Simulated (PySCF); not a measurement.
B(F)(Cl)(OEt) (C₂H₅BClFO), SMILES CCOB(Cl)F.

Coordinates come from a PBE-D3(BJ)/def2-SVP optimisation. The structure was generated by enumeration, and PubChem lists no compound with its InChIKey, so it may never have been made. Other conformers were not sampled.

Two levels are set side by side: TDA-PBE/def2-SVPD (PySCF) and TDA-LC-ωPBE/def2-SVPD (PySCF). Vertical, same geometry. The lowest singlet is HOMO−1→LUMO 57 %, HOMO→LUMO 39 % with PBE and HOMO−1→LUMO+2 51 %, HOMO−1→LUMO+1 16 %, HOMO→LUMO+2 11 %, HOMO−1→LUMO+3 9 % with the other functional; states are paired by order. Differences are taken from unrounded values.

| quantity | TDA-LC-ωPBE |
|---|---|
| lowest singlet excitation (eV) | 8.53 |
| lowest triplet excitation (TDA) (eV) | 7.80 |
| first bright state (f over 0.05) (eV) | 9.08 |
| its oscillator strength | 0.08 |

What does TDA-PBE give, and how far is it from TDA-LC-ωPBE? (Estimate from the structure and the level; the computed values follow.)


```csv
quantity,TDA-PBE,TDA-PBE minus TDA-LC-ωPBE
lowest singlet excitation (eV),7.27,-1.26
lowest triplet excitation (TDA) (eV),6.73,-1.06
first bright state (f over 0.05) (eV),7.85,-1.23
its oscillator strength,0.16,0.08
```

A lower first singlet is the usual sign of a functional without exact exchange. Differences between two approximate levels are no errors against the true value.

Rough cost on one machine, each run with all the roots and properties that it gave: TDA-LC-ωPBE against TDA-PBE about 4 times.
